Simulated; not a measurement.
Reactions of `C[SiH2]C(F)Cl`.

Calculated with an electronic-structure code (gas phase, PBE0-D4/def2-TZVP geometries, no zero-point term in ΔE). CCSD(T)/CBS adds triple-zeta CCSD(T) − MP2 to the extrapolated MP2 energy (def2 sets, frozen cores). This one scheme is used for every species. def2 core potentials past Kr. For Br, Sn outer-core shells are correlated without core-valence functions, which leaves a few kJ/mol of doubt a bond. Scalar relativity is left out up to krypton. One conformer a species, not always the lowest.

```
                                                                   reaction  CCSD(T)/CBS(def2) (kJ/mol)
                      `C[SiH2]C(F)Cl` + silanol → `C[SiH2]O[SiH3]` + `FCCl`                        -127
                              `C[SiH2]C(F)Cl` + HBr → `C[SiH2]C(F)Br` + HCl                          -8
                            `C[SiH2]C(F)Cl` + `FCS` → `C[SiH2]SCF` + `FCCl`                         -75
`C[SiH2]C(F)Cl` + `CN([SiH3])[SiH3]` → `C[SiH2]N(C)[SiH3]` + `FC([SiH3])Cl`                           3
                        `C[SiH2]C(F)Cl` + `C#CC` → `C#CCC` + `FC([SiH3])Cl`                          50
                                        `C[SiH2]C(F)Cl` → `FCCl` + `C[SiH]`                           ?
        `C[SiH2]C(F)Cl` + `NC(F)[SiH2]O` → `C[SiH2]C(N)F` + `O[SiH2]C(F)Cl`                          -3
                                          `C[SiH2]C(F)Cl` → `FC([SiH3])CCl`                           ?
                      `C[SiH2]C(F)Cl` + `[SnH4]` → `C[SiH2][SnH3]` + `FCCl`                           ?
                                    `C[SiH2]C(F)Cl` → `C[SiH2]Cl` + `[CH]F`                         227
```

Question: Fill in the missing values. (An estimate is asked.)

Answer: The calculation gave: `C[SiH2]C(F)Cl` → `FCCl` + `C[SiH]`: +220.9 kJ/mol; `C[SiH2]C(F)Cl` → `FC([SiH3])CCl`: +46.0 kJ/mol; `C[SiH2]C(F)Cl` + `[SnH4]` → `C[SiH2][SnH3]` + `FCCl`: -44.0 kJ/mol.

Largest T1 diagnostic: 0.018, for `[CH]F`.

Wall-clock times of runs on species here (2 to 16 atoms): PBE0-D4/def2-TZVP relaxation (22 runs), 0.65 to 47 s each on 2 to 4 threads, plus one NVIDIA H100 GPU for 2 of the runs; PBE0-D4/def2-TZVP vibrational analysis (16 runs), 1.5 s to 6.1 min each on 2 to 4 threads, plus one NVIDIA H100 GPU for one of the runs. They ran on various AMD EPYC, Arm Neoverse and Intel Xeon processors (where recorded). Some hosts and some GPUs were shared, so the times are rough. The program was a development build.
